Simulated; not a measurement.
Polarisabilities and homonuclear dispersion coefficients (atomic units). Level of theory: non-relativistic Kohn-Sham, LDA (Slater exchange, Perdew-Wang correlation), spin-unpolarised, spherical densities, point nucleus (a radial shooting solver on a logarithmic mesh with Libxc functionals). Response by self-consistent Sternheimer equations with the Hartree and adiabatic LDA kernel. For heavy and open-shell atoms this level of theory can miss by tens of per cent. "Uncoupled" leaves out the induced potential. Quadrupole and octupole values are given only where no p, d or f shell is open. The Sternheimer factor gamma scales a distant field gradient at the nucleus by 1 - gamma.

Xe+: configuration [Kr] 4d10 5s2 5p5; alpha1 (bohr^3) 18.59; alpha1, uncoupled 31.52; C6 162.5
Sb+: configuration [Kr] 4d10 5s2 5p2; alpha1 (bohr^3) 26.40; alpha1, uncoupled 44.88; C6 219.5
He: configuration [He]; alpha1 (bohr^3) 1.659; alpha1, uncoupled 1.809; alpha2 (bohr^5) 3.580; alpha3 (bohr^7) 18.65; C6 1.866; C8 21.47; Sternheimer gamma 0.435; recommended alpha1 1.38375 +/- 2e-05
Ru+: configuration [Kr] 4d7; alpha1 (bohr^3) 15.79; alpha1, uncoupled 23.96; C6 100.3
Sb3+: configuration [Kr] 4d10 5s2; alpha1 (bohr^3) 11.56; alpha1, uncoupled 22.14; alpha2 (bohr^5) 34.60; alpha3 (bohr^7) 197.2; C6 54.82; C8 1009; Sternheimer gamma -14.4
Cd2+: configuration [Kr] 4d10; alpha1 (bohr^3) 5.374; alpha1, uncoupled 8.089; alpha2 (bohr^5) 20.20; alpha3 (bohr^7) 97.97; C6 27.11; C8 416.8; Sternheimer gamma -24.0
Cr: configuration [Ar] 3d5 4s1; alpha1 (bohr^3) 76.90; alpha1, uncoupled 128.4; C6 658.4; recommended alpha1 83 +/- 12

Recommended values: Schwerdtfeger and Nagle, table of static dipole polarisabilities (2023 update), measured or computed.

Beside tabulated values, note that relativity, absent from the non-relativistic runs, is large for the heavy elements, and spin-unpolarised runs miss the spin-polarisation part of the exchange energy of open shells.

Run times: 7 timed runs behind this needed 0.05 to 0.55 s of wall time each (median 0.42 s), on one thread (processor not recorded).
